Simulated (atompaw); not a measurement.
## californium: one change to a PAW (atompaw) potential, before and after

Cf, PAW, made with atompaw 4.2.0.5 (PBE, scalar-relativistic). Core [Xe] 4f14 5d10, reference 5f10 6s2 6p6 6d0.5 7s1.5 7p0. Waves: 6s (bound); 7s (bound); 6p (bound); 7p (bound, empty); 6d (bound); 6d channel at 2.65 Ry; 5f (bound); 5f channel at 0.3 Ry. Local part: ultrasoft scheme with l = 4 at 0.5 Ry, radius 2.70 bohr. Core correction: smooth core density matched at 2.95 bohr. Augmentation charge: besselshape compensation charge, radius 2.30 bohr; PAW radius 3.00 bohr; waves and projectors: bloechl.

Change: waves 6s (bound): rc 1.80 bohr; 7s (bound): rc 1.75 bohr; 6p (bound): rc 2.00 bohr; 7p (bound): rc 2.40 bohr; 6d (bound): rc 3.00 bohr; 6d channel at 2.65 Ry: rc 3.00 bohr; 5f (bound): rc 1.60 bohr; 5f channel at 0.3 Ry: rc 1.60 bohr; augmentation besselshape compensation charge, radius 2.30 bohr; PAW radius 3.00 bohr; waves and projectors: custom polynom vanderbiltortho.

Cutoffs: the cutoffs (Ry, on a coarse ladder) from which the occupation-weighted sum of valence levels, in a spherical-Bessel basis at the reference potential, stays within 10 and 1 mRy of its value at 400 Ry; they do not see the model core or the augmentation charge, which bear on the density cutoff.

Problem. What does the change do?

Solution. The potential gets harder (30 Ry and 40 Ry → 80 Ry and 120 Ry); neither file shows a bound ghost.

| quantity | base | changed |
| --- | --- | --- |
| cutoff, loose | 30 Ry | 80 Ry |
| cutoff, tight | 40 Ry | 120 Ry |
| loose cutoff by channel (10 mRy a level) | s 12 Ry, p 15 Ry, d 8 Ry, f 21 Ry | s 10 Ry, p 12 Ry, d 8 Ry, f 45 Ry |
| bound ghosts | none | none |
| s: phases at 3.01 bohr within 0.05 rad from the reference energy up to (Ry; the scan ends near 5) | 3.1 | 3.5 |
| p: phases at 3.01 bohr within 0.05 rad from the reference energy up to (Ry; the scan ends near 5) | to the end of the scan | to the end of the scan |
| d: phases at 3.01 bohr within 0.05 rad from the reference energy up to (Ry; the scan ends near 5) | to the end of the scan | to the end of the scan |
| f: phases at 3.01 bohr within 0.05 rad from the reference energy up to (Ry; the scan ends near 5) | 1.6 | 1.6 |
| lowest overlap eigenvalue by channel | s 0.46, p 0.60, d 0.80, f 0.93 | s 0.31, p 0.63, d 0.91, f 0.94 |

 The cutoffs see the waves, projectors and local potential, not the compensation charge or the core.

Run times: of two timed runs behind this, the shorter needed 94 s of wall time and the longer 95 s, on one thread (processor not recorded).
